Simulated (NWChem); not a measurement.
System: Ga2H6; SMILES of its parts [GaH3].[GaH3]

The following NWChem deck was run.

```
start job
memory heap 200 mb stack 900 mb global 1100 mb
geometry units angstroms noautosym nocenter noautoz
  Ga     1.296528     0.027351     0.003467
  Ga    -1.296528    -0.027351     0.003467
  H     -0.024844     1.181454     0.007446
  H      1.953029     0.040821     1.413730
  H      1.943512     0.040772    -1.411240
  H      0.024844    -1.181454     0.007446
  H     -1.953029    -0.040821     1.413730
  H     -1.943512    -0.040772    -1.411240
end
basis spherical
  * library sto-3g
end
dft
  xc hfexch
  iterations 150
end
property
  shielding 4 1 3 4 5
end
task dft property
```

Excerpt of the output:

```
             Northwest Computational Chemistry Package (NWChem) 7.3.0
             --------------------------------------------------------

                             Geometry "geometry" -> ""
                             -------------------------

 Output coordinates in angstroms (scale by  1.889725989 to convert to a.u.)

  No.       Tag          Charge          X              Y              Z
 ---- ---------------- ---------- -------------- -------------- --------------
    1 Ga                  31.0000     1.29652800     0.02735100     0.00346700
    2 Ga                  31.0000    -1.29652800    -0.02735100     0.00346700
    3 H                    1.0000    -0.02484400     1.18145400     0.00744600
    4 H                    1.0000     1.95302900     0.04082100     1.41373000
    5 H                    1.0000     1.94351200     0.04077200    -1.41124000
    6 H                    1.0000     0.02484400    -1.18145400     0.00744600
    7 H                    1.0000    -1.95302900    -0.04082100     1.41373000
    8 H                    1.0000    -1.94351200    -0.04077200    -1.41124000

 Effective nuclear repulsion energy (a.u.)     296.8598433979

  xc_inp: hfexch multiplicative factor not found.
                              NWChem Property Module
                              ----------------------

  itol2e modified to match energy
  convergence criterion.

                                 NWChem DFT Module
                                 -----------------

 Summary of "ao basis" -> "ao basis" (spherical)
 ------------------------------------------------------------------------------
       Tag                 Description            Shells   Functions and Types
 ---------------- ------------------------------  ------  ---------------------
 Ga                          sto-3g                  8       18   4s3p1d
 H                           sto-3g                  1        1   1s

  itol2e modified to match energy
  convergence criterion.

            General Information
            -------------------
          SCF calculation type: DFT
          Wavefunction type:  closed shell.
          No. of atoms     :     8
          No. of electrons :    68
           Alpha electrons :    34
            Beta electrons :    34
          Charge           :     0
          Spin multiplicity:     1
          Use of symmetry is: off; symmetry adaption is: off
          Maximum number of iterations: 150
          AO basis - number of functions:    42
                     number of shells:    22
          Convergence on energy requested:  1.00D-07
          Convergence on density requested:  1.00D-05
          Convergence on gradient requested:  5.00D-04

              XC Information
              --------------
                     Hartree-Fock (Exact) Exchange  1.000

      Superposition of Atomic Density Guess
      -------------------------------------

 Sum of atomic energies:       -3804.26980114

      Non-variational initial energy
      ------------------------------

 Total energy =   -3804.115198
 1-e energy   =   -5951.457728
 2-e energy   =    1850.482687
 HOMO         =      -0.027848
 LUMO         =       0.199896

   convergence    iter        energy       DeltaE   RMS-Dens  Diis-err
 ---------------- ----- ----------------- --------- --------- ---------
 d= 0,ls=0.0,diis     1  -3805.1657773924 -4.10D+03  1.20D-02  9.49D-02
 d= 0,ls=0.0,diis     2  -3805.1974077400 -3.16D-02  5.31D-03  8.96D-03
 d= 0,ls=0.0,diis     3  -3805.2014052570 -4.00D-03  1.97D-03  6.73D-04
 d= 0,ls=0.0,diis     4  -3805.2019586434 -5.53D-04  1.36D-03  1.81D-04
 d= 0,ls=0.0,diis     5  -3805.2021585356 -2.00D-04  9.35D-04  4.54D-05
  Resetting Diis
 d= 0,ls=0.0,diis     6  -3805.2022153918 -5.69D-05  3.56D-04  7.59D-06
 d= 0,ls=0.0,diis     7  -3805.2022240398 -8.65D-06  5.11D-05  8.88D-07
 d= 0,ls=0.0,diis     8  -3805.2022245978 -5.58D-07  4.36D-05  3.74D-07
 d= 0,ls=0.0,diis     9  -3805.2022249108 -3.13D-07  5.08D-05  1.28D-07
 d= 0,ls=0.0,diis    10  -3805.2022250861 -1.75D-07  1.81D-05  1.50D-08
 d= 0,ls=0.0,diis    11  -3805.2022251053 -1.92D-08  5.30D-06  1.34D-09

         Total DFT energy =    -3805.202225105308
      One electron energy =    -5933.888969091415
           Coulomb energy =     1983.015421377912
    Exchange-Corr. energy =     -151.188520789725
 Nuclear repulsion energy =      296.859843397919

 Numeric. integr. density =        0.000000000000

                       DFT Final Molecular Orbital Analysis
                       ------------------------------------

 Vector   32  Occ=2.000000D+00  E=-2.997650D-01
              MO Center= -5.0D-12, -1.0D-13,  3.0D-03, r^2= 2.2D+00
   Bfn.  Coefficient  Atom+Function         Bfn.  Coefficient  Atom+Function
  ----- ------------  ---------------      ----- ------------  ---------------
    17      0.657826  1 Ga d  1              35      0.657826  2 Ga d  1
    13      0.226408  1 Ga pz                31     -0.226408  2 Ga pz
     9     -0.060783  1 Ga pz                27      0.060783  2 Ga pz
    39     -0.053718  5 H  s                 42      0.053718  8 H  s
    38      0.053029  4 H  s                 41     -0.053029  7 H  s

 Vector   33  Occ=2.000000D+00  E=-2.938878D-01
              MO Center=  8.3D-12,  1.8D-13,  3.3D-03, r^2= 2.1D+00
   Bfn.  Coefficient  Atom+Function         Bfn.  Coefficient  Atom+Function
  ----- ------------  ---------------      ----- ------------  ---------------
    16      0.669551  1 Ga d  0              34     -0.669551  2 Ga d  0
    10     -0.191274  1 Ga s                 28      0.191274  2 Ga s
    11     -0.137211  1 Ga px                29     -0.137211  2 Ga px
    18      0.123363  1 Ga d  2              36     -0.123363  2 Ga d  2
    38      0.101080  4 H  s                 39      0.101224  5 H  s

 Vector   34  Occ=2.000000D+00  E=-2.836272D-01
              MO Center= -8.5D-12, -1.8D-13,  3.2D-03, r^2= 2.3D+00
   Bfn.  Coefficient  Atom+Function         Bfn.  Coefficient  Atom+Function
  ----- ------------  ---------------      ----- ------------  ---------------
    16      0.650325  1 Ga d  0              34      0.650325  2 Ga d  0
    11     -0.239254  1 Ga px                29      0.239254  2 Ga px
    10     -0.154460  1 Ga s                 28     -0.154460  2 Ga s
     7      0.064930  1 Ga px                25     -0.064930  2 Ga px
    18      0.049745  1 Ga d  2              36      0.049745  2 Ga d  2

 Vector   35  Occ=0.000000D+00  E= 1.843494D-01
              MO Center= -1.2D-13, -1.6D-13,  3.5D-03, r^2= 3.8D+00
   Bfn.  Coefficient  Atom+Function         Bfn.  Coefficient  Atom+Function
  ----- ------------  ---------------      ----- ------------  ---------------
    12      0.760916  1 Ga py                30     -0.760916  2 Ga py
     8     -0.192391  1 Ga py                26      0.192391  2 Ga py
    14     -0.123483  1 Ga d -2              32     -0.123483  2 Ga d -2
     4      0.057337  1 Ga py                22     -0.057337  2 Ga py

 Vector   36  Occ=0.000000D+00  E= 3.219868D-01
              MO Center= -2.4D-13,  1.6D-13,  8.4D-03, r^2= 3.1D+00
   Bfn.  Coefficient  Atom+Function         Bfn.  Coefficient  Atom+Function
  ----- ------------  ---------------      ----- ------------  ---------------
    10      0.895127  1 Ga s                 28     -0.895127  2 Ga s
    11     -0.676750  1 Ga px                29     -0.676750  2 Ga px
    38     -0.313187  4 H  s                 41      0.313187  7 H  s
    39     -0.310958  5 H  s                 42      0.310958  8 H  s
     7      0.142715  1 Ga px                25      0.142715  2 Ga px

 Vector   37  Occ=0.000000D+00  E= 4.267164D-01
              MO Center=  2.8D-12,  6.9D-14,  4.5D-03, r^2= 4.6D+00
   Bfn.  Coefficient  Atom+Function         Bfn.  Coefficient  Atom+Function
  ----- ------------  ---------------      ----- ------------  ---------------
    11      0.670779  1 Ga px                29     -0.670779  2 Ga px
    37      0.442718  3 H  s                 40      0.442718  6 H  s
    38     -0.413664  4 H  s                 41     -0.413664  7 H  s
    39     -0.410979  5 H  s                 42     -0.410979  8 H  s
    10      0.268934  1 Ga s                 28      0.268934  2 Ga s

     Multipole analysis of the density
     ---------------------------------

     L   x y z        total         alpha         beta         nuclear
     -   - - -        -----         -----         ----         -------
     0   0 0 0     -0.000000    -34.000000    -34.000000     68.000000

     1   1 0 0     -0.000000     -0.000000     -0.000000      0.000000
     1   0 1 0      0.000000      0.000000      0.000000     -0.000000
     1   0 0 1      0.001848     -0.220954     -0.220954      0.443757

     2   2 0 0    -28.861399   -227.632913   -227.632913    426.404426
     2   1 1 0     -0.076928     -4.426998     -4.426998      8.777068
     2   1 0 1     -0.000000     -0.000000     -0.000000      0.000000
     2   0 2 0    -25.150814    -17.654720    -17.654720     10.158626
     2   0 1 1     -0.000000     -0.000000     -0.000000      0.000000
     2   0 0 2    -29.039423    -28.770611    -28.770611     28.501799

          -----------------------------------------
          Chemical Shielding Tensors (GIAO, in ppm)
          -----------------------------------------

                                NWChem CPHF Module
                                ------------------

  scftype          =     RHF
  nclosed          =       34
  nopen            =        0
  variables        =      272
  # of vectors     =        3
  tolerance        = 0.10D-03
  level shift      = 0.00D+00
  max iterations   =       50
  max subspace     =       30

 SCF residual:    1.1468126530676637E-005

Iterative solution of linear equations
  No. of variables      272
  No. of equations        3
  Maximum subspace       30
        Iterations       50
       Convergence  1.0D-04

   iter   nsub   residual    time
   ----  ------  --------  ---------
     1      3    1.70D+00       7.5
     2      6    4.54D-01       7.8
     3      9    1.43D-01       8.2
     4     12    3.62D-02       8.5
     5     15    1.32D-02       8.8
     6     18    2.15D-03       9.2
     7     21    7.70D-04       9.5
     8     24    3.83D-04       9.9
     9     27    7.97D-05      10.2

      Atom:    1  Ga
        Diamagnetic
   2616.2738      0.1417      0.0102
      0.1417   2609.6046      0.0002
      0.0102      0.0002   2606.6122

        Paramagnetic
  -1075.8653    -13.6043      1.4770
    -13.6043   -406.3980      0.0392
      1.4770      0.0392   -604.3194

        Total Shielding Tensor
   1540.4085    -13.4626      1.4872
    -13.4626   2203.2066      0.0394
      1.4872      0.0394   2002.2928

           isotropic =    1915.3026
          anisotropy =     432.2659

          Principal Components and Axis System
                 1           2           3
             2203.4799   2002.2975   1540.1304

      1        -0.0203      0.0032      0.9998
      2         0.9998      0.0000      0.0203
      3         0.0000      1.0000     -0.0032

      Atom:    2  H
        Diamagnetic
     39.7227      0.0045     -0.0010
      0.0045     39.4884      0.0443
     -0.0010      0.0443     24.7664

        Paramagnetic
     -3.7624      0.0136      0.0000
      0.0136     -4.2423     -0.0341
      0.0000     -0.0341     -0.4732

        Total Shielding Tensor
     35.9603      0.0181     -0.0010
      0.0181     35.2461      0.0102
     -0.0010      0.0102     24.2932

           isotropic =      31.8332
          anisotropy =       6.1914

          Principal Components and Axis System
                 1           2           3
               35.9608     35.2456     24.2932

      1         0.9997     -0.0253      0.0001
      2         0.0253      0.9997     -0.0009
      3        -0.0001      0.0009      1.0000

      Atom:    3  H
        Diamagnetic
     29.6962      0.1177      8.5338
      0.1177     24.0257      0.1759
      8.5338      0.1759     38.9024

        Paramagnetic
     -1.1540     -0.0572     -4.1761
     -0.0572      1.5957     -0.0869
     -4.1761     -0.0869     -2.5854

        Total Shielding Tensor
     28.5422      0.0605      4.3577
      0.0605     25.6214      0.0890
      4.3577      0.0890     36.3171

           isotropic =      30.1602
          anisotropy =      12.1649

          Principal Components and Axis System
                 1           2           3
               38.2702     26.5903     25.6201

      1         0.4088      0.9124     -0.0212
      2         0.0084      0.0194      0.9998
      3         0.9126     -0.4089      0.0003

      Atom:    4  H
        Diamagnetic
     29.6054      0.1168     -8.4680
      0.1168     24.0187     -0.1761
     -8.4680     -0.1761     39.0051

        Paramagnetic
     -1.1117     -0.0566      4.1689
     -0.0566      1.5496      0.0872
      4.1689      0.0872     -2.6354

        Total Shielding Tensor
     28.4937      0.0602     -4.2992
      0.0602     25.5683     -0.0889
     -4.2992     -0.0889     36.3697

           isotropic =      30.1439
          anisotropy =      12.1782

          Principal Components and Axis System
                 1           2           3
               38.2627     26.6019     25.5670

      1        -0.4028      0.9150     -0.0204
      2        -0.0083      0.0186      0.9998
      3         0.9152      0.4029      0.0001
```

Level: Hartree-Fock/STO-3G, GIAO. STO-3G and 3-21G are far too small for this property and stand as cheap habits. Structure relaxed at the PBE0/def2-SVP level. The output numbers the shielded atoms by their place in the input's list. The printed shielding anisotropy is the first printed principal value minus the mean of the other two.
